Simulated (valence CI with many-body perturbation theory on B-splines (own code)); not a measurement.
Values are calculated unless marked as measured or tabulated.
## From CI to CI+MBPT in Rf38+

Level of theory: valence CI with perturbative core correlation (CI+MBPT): six valence electrons over a frozen Dirac-Fock core [Kr] 4d10 4f14, radial functions for each j: 9 s, 9 p, 8 d, 6 f, 3 g, 1 h, with the one-electron correlation potential Σ1 (screened to all orders), the two-electron term Σ2, the three-electron term Σ3, Breit, model QED; selected single and double excitations, second order for the rest, scaled by the run's own slope (own B-spline code, finite nucleus).

The last digits are not significant, and no measured levels were compared; by estimate large intervals hold to a few tenths of a per cent, small ones and those within an open d or f shell to about a per cent. Among the levels kept, up to 340 cm⁻¹ of a level comes from second order outside the variational space, and about a tenth of that is noise between levels of different J, which matters for small intervals. The list stops below the first excitations out of the core. The start configuration was taken from a lighter ion of the sequence.

Each rung adds one term. CI alone is the Dirac-Coulomb CI over the frozen core; QED comes last and gives the full result, which names the levels. Energies are above (5s^2 5p1/2^2 5p3/2^2) J=2 on the same rung, in eV.

Levels are named by their leading jj configuration (3d3/2^4 stands for four electrons in 3d with j = 3/2), which in mixed levels can hold well under half, so a name can repeat and another be missing.

```tsv
Level	CI alone	Σ1	Σ2	Σ3	Breit	QED	Full
(5s^2 5p1/2^2 5p3/2^2) J=0	7.08	+0.004	-0.248	-0.034	+0.060	+0.001	6.86
(5s^2 5p1/2^2 5p3/2 5d3/2) J=2	141.52	+0.233	+0.083	+0.030	-0.196	-0.336	141.33
(5s^2 5p1/2^2 5p3/2 5d3/2) J=0	143.61	+0.234	-0.006	+0.029	-0.158	-0.338	143.37
(5s^2 5p1/2^2 5p3/2 5d3/2) J=1	144.45	+0.237	-0.094	+0.028	-0.184	-0.340	144.09
(5s^2 5p1/2^2 5p3/2 5d3/2) J=3	144.66	+0.237	+0.055	+0.013	-0.228	-0.335	144.40
(5s^2 5p1/2 5p3/2^3) J=1	156.85	+0.901	+0.805	+0.044	-1.632	+0.030	157.00
(5s^2 5p1/2 5p3/2^3) J=2	160.21	+0.901	+0.748	+0.019	-1.682	+0.028	160.22
(5s^2 5p1/2^2 5p3/2 5d5/2) J=4	170.29	+0.413	+0.118	+0.037	-0.589	-0.276	169.99
(5s^2 5p1/2^2 5p3/2 5d5/2) J=2	173.78	+0.422	-0.228	+0.048	-0.593	-0.285	173.15
(5s^2 5p1/2^2 5p3/2 5d5/2) J=3	182.40	+0.425	-1.014	+0.023	-0.602	-0.277	180.96
(5s^2 5p1/2^2 5p3/2 5d5/2) J=1	184.96	+0.427	-0.751	-0.013	-0.586	-0.279	183.76
(5s 5p1/2^2 5p3/2^3) J=2	253.63	+0.875	+0.538	+0.061	-0.721	-1.173	253.21
(5s 5p1/2^2 5p3/2^3) J=1	263.79	+0.894	-0.169	+0.026	-0.751	-1.144	262.64
```

The middle columns are the shifts that each term adds.

(1) How does the ionisation energy move along the ladder, and which term matters most?

## Answers

(1) CI alone 1415.9, + Σ1 1418.2, + Σ2 1419.4, + Σ3 1419.1, + Breit 1417.9, + QED 1417.7 eV. The largest step is Σ1, 2.3 eV.

The run behind this took 8.8 min of wall time on one thread of Intel Xeon at 2.3 GHz. The host was shared with other jobs.
